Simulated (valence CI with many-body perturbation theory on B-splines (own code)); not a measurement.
## Which ion has this spectrum?

A relativistic CI+MBPT calculation for an atom or ion with 13 electrons gives these levels (× 10³ cm⁻¹):

| J | Parity | E | g |
| --- | --- | --- | --- |
| 1/2 | odd | 0.00 | 0.62 |
| 1/2 | even | 2380.6 | 2.00 |
| 3/2 | odd | 15326 | 1.30 |
| 3/2 | even | 17295 | 1.57 |
| 5/2 | even | 17530 | 1.30 |
| 3/2 | even | 17703 | 0.96 |
| 1/2 | even | 17905 | 1.30 |
| 3/2 | even | 18302 | 0.84 |
| 3/2 | odd | 19857 | 0.59 |
| 5/2 | odd | 20111 | 0.99 |
| 3/2 | odd | 20135 | 1.16 |
| 1/2 | odd | 20477 | 0.41 |
| 3/2 | odd | 20660 | 1.25 |
| 5/2 | even | 21122 | 1.17 |

The energies are calculated, and their last digits are not significant.

Question: Which is it?
A. Lr90+
B. Md88+
C. Sg93+
D. No89+

Answer: A. Lr90+, ground level (3s^2 3p1/2) J=1/2.

The run behind this took 1.7 min of wall time on one thread of Arm Neoverse V1. The host was shared, so the time is rough.
